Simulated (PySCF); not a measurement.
Finite-field polarisability of Ge⁻ (germanium, charge -1)

[Ar] 3d10 4s2 4p3, high-spin 4S determinant. Calculation: PySCF 2.14, in aug-cc-pwCVTZ-PP with ECP10MDF (8s7p6d4f1g, 96 functions); a scalar-relativistic core potential. Frozen: 3s2 3p6 3d10. Energy changes in a uniform field (μhartree):

```csv
axis,F (au),HF,MP2,CCSD,CCSD(T)
x,0.0013,-107.390,-106.659,-108.964,-110.140
x,0.0026,-430.769,-427.534,-436.873,-441.554
```

**Question.** Derive α along x at CCSD(T) from the two fields.

**Answer.** With ΔE = −αF²/2 − γF⁴/24, α = −(16 ΔE(F) − ΔE(2F))/(6F²) = 130.2 bohr³.

**Question.** And the mean polarisability at each level?

**Answer.** HF 127.0, MP2 126.1, CCSD 128.9, CCSD(T) 130.2 bohr³.

The polarisability of an anion needs two sets of diffuse s and p functions; this basis lacks them, so these values show the method and not the converged property.
